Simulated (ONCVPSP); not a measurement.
## Before and after: ONCV potential for radium (Ra)

radium, optimised norm-conserving Vanderbilt (ONCV), made with ONCVPSP 4.0.1 (LDA (Perdew-Wang 92), scalar-relativistic). Core [Xe] 4f14 5d10, reference 6s2 6p6 6d0.5 7s1.5. Waves: 6s+7s: rc 2.75 bohr, ncon 4, nbas 8, qcut 5.4 1/bohr, 2 projectors; 6p: rc 3.30 bohr, ncon 4, nbas 8, qcut 4.9 1/bohr, 2 projectors, debl 3.6 Ha; 6d: rc 3.25 bohr, ncon 3, nbas 6, qcut 3.1 1/bohr, 2 projectors, debl 3.3 Ha; f scattering state at 0.09 Ha: rc 3.20 bohr, ncon 3, nbas 7, qcut 3.9 1/bohr, 1 projector. Local part: polynomial inside 2.50 bohr (lpopt 5, dvloc0 1 Ha). Core correction: Teter function, fcfact 4.75, rcfact 1.45.

Change: p: rc 2.68.

Cutoffs: the cutoffs (Ha) at which the residual kinetic energy of the hardest occupied pseudo-wave falls to 1 and 0.1 mHa per electron; they do not see the model core or the augmentation charge, which bear on the density cutoff. Errors are all-electron minus pseudo energies relative to the spin-unpolarised reference configuration.

Question: Predict the effect on cutoff, ghosts and configuration errors.

Answer: The potential gets neither clearly harder nor softer (8.3 Ha and 10 Ha → 8.3 Ha and 10 Ha); the s channel sets the loose cutoff, while the largest relative change is in p, which becomes harder; the errors of the 3 common tests hardly move; neither file shows a bound ghost.

| quantity | base | changed |
| --- | --- | --- |
| cutoff, loose | 8.3 Ha | 8.3 Ha |
| cutoff, tight | 10 Ha | 10 Ha |
| loose cutoff by channel | s 8.3 Ha, p 3.7 Ha, d 3.1 Ha | s 8.3 Ha, p 7.7 Ha, d 3.1 Ha |
| bound ghosts | none | none |
| GHOST(+) flags under 300 eV | none | none |
| tests with a reliable result | 3 of 4 | 3 of 4 |
| error for 6s2 6p6 6d0 7s2, meV [ΔE -1.00 eV] | +0.6 | +0.5 |
| error for 6s2 6p6 6d0 7s1, meV [ΔE 4.64 eV] | +0.3 | +0.1 |
| error for 6s2 6p6 6d1 7s1, meV [ΔE 1.01 eV] | -2.1 | -2.1 |
| s: phases at 2.80 bohr within 0.05 rad from the reference energy up to (Ha; the scan ends near 5) | 3.7 | 3.7 |
| d: phases at 3.31 bohr within 0.05 rad from the reference energy up to (Ha; the scan ends near 5) | n/a | n/a |
| f: phases at 3.25 bohr within 0.05 rad from the reference energy up to (Ha; the scan ends near 5) | 0.3 | 0.3 |
| rms error of d²Exc/dni dnj with the model core, mHa | 0.42 | 0.36 |

Timing: of two timed runs behind this, the shorter needed 6.4 s of wall time and the longer 6.6 s, on one thread (processor not recorded).
